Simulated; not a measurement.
## A saddle search, step by step

CH$_{5}$ClFGa, singlet, B3LYP-D4/def2-SVP. Settings; a guess of the unstable mode was typed too, and convergence needs a confirmed negative curvature besides the force tolerance:

```yaml
hamiltonian: {xc: {name: B3LYP}, dispersion: d4}
saddle:
  f_tol: 0.02
  max_steps: 40
```

Start:

```xyz
9
angstrom
Ga -0.4569 0.2345 -0.2945
F 0.2155 2.0505 0.0864
C 0.4193 -1.0670 0.7434
Cl -2.6079 0.3610 -0.8518
H 0.3651 1.6515 -1.0709
H 0.4314 0.8581 -1.7015
H 1.4425 -0.9069 0.8489
H -0.0126 -1.1112 1.8060
H 0.1972 -2.1086 0.3294
```

```tsv
step	energy less the last (meV)	largest force component (eV/Å)
1	250.2	2.663
2	63.4	1.130
3	23.3	0.798
4	12.2	0.531
5	3.2	0.223
6	0.7	0.065
7	0.1	0.020
8	0.1	0.018
9	0.0	0.003
```

Step 4, positions (Å) and forces (eV/Å):

```tsv
atom	x	y	z	Fx	Fy	Fz
Ga1	-0.470	0.228	-0.312	-0.531	0.225	-0.307
F2	0.190	2.074	0.043	-0.066	0.100	0.103
C3	0.384	-1.119	0.771	0.415	-0.062	0.136
Cl4	-2.594	0.337	-0.807	0.312	-0.013	0.103
H5	0.439	1.675	-1.045	0.090	-0.074	-0.068
H6	0.406	0.888	-1.713	0.018	0.026	-0.058
H7	1.469	-0.918	0.839	-0.181	-0.065	-0.012
H8	-0.050	-1.091	1.777	-0.053	-0.016	0.150
H9	0.219	-2.114	0.344	-0.004	-0.120	-0.046
```

Step 6, positions (Å) and forces (eV/Å):

```
atom       x       y       z      Fx      Fy      Fz
 Ga1  -0.484   0.231  -0.333   0.034  -0.005   0.016
  F2   0.171   2.092   0.026  -0.031   0.028   0.045
  C3   0.386  -1.124   0.775  -0.014   0.001  -0.024
 Cl4  -2.593   0.334  -0.787   0.001   0.008  -0.005
  H5   0.452   1.684  -1.041   0.023   0.008   0.031
  H6   0.425   0.895  -1.714  -0.020  -0.065  -0.062
  H7   1.466  -0.931   0.837   0.011   0.018   0.010
  H8  -0.050  -1.096   1.786   0.012  -0.005  -0.022
  H9   0.222  -2.124   0.346  -0.017   0.012   0.012
```

Step 7, positions (Å) and forces (eV/Å):

```tsv
atom	x	y	z	Fx	Fy	Fz
Ga1	-0.483	0.231	-0.332	-0.012	0.003	-0.005
F2	0.169	2.092	0.030	-0.003	-0.003	-0.008
C3	0.386	-1.123	0.774	-0.002	0.002	-0.004
Cl4	-2.593	0.336	-0.789	0.017	0.004	0.002
H5	0.455	1.682	-1.038	-0.003	0.002	0.020
H6	0.422	0.891	-1.718	-0.002	-0.014	-0.001
H7	1.466	-0.928	0.838	0.004	0.000	0.000
H8	-0.049	-1.096	1.785	0.002	0.001	-0.005
H9	0.220	-2.123	0.346	0.000	0.005	0.002
```

Last step (9):

```
9
angstrom
Ga -0.4860 0.2310 -0.3307
F 0.1640 2.0916 0.0302
C 0.3867 -1.1220 0.7734
Cl -2.5933 0.3408 -0.7917
H 0.4553 1.6779 -1.0360
H 0.4248 0.8859 -1.7148
H 1.4667 -0.9256 0.8339
H -0.0453 -1.0960 1.7853
H 0.2205 -2.1218 0.3457
```

Hardware: 4 CPU threads of an Arm Neoverse V2, shared host. Wall time about 61 s.
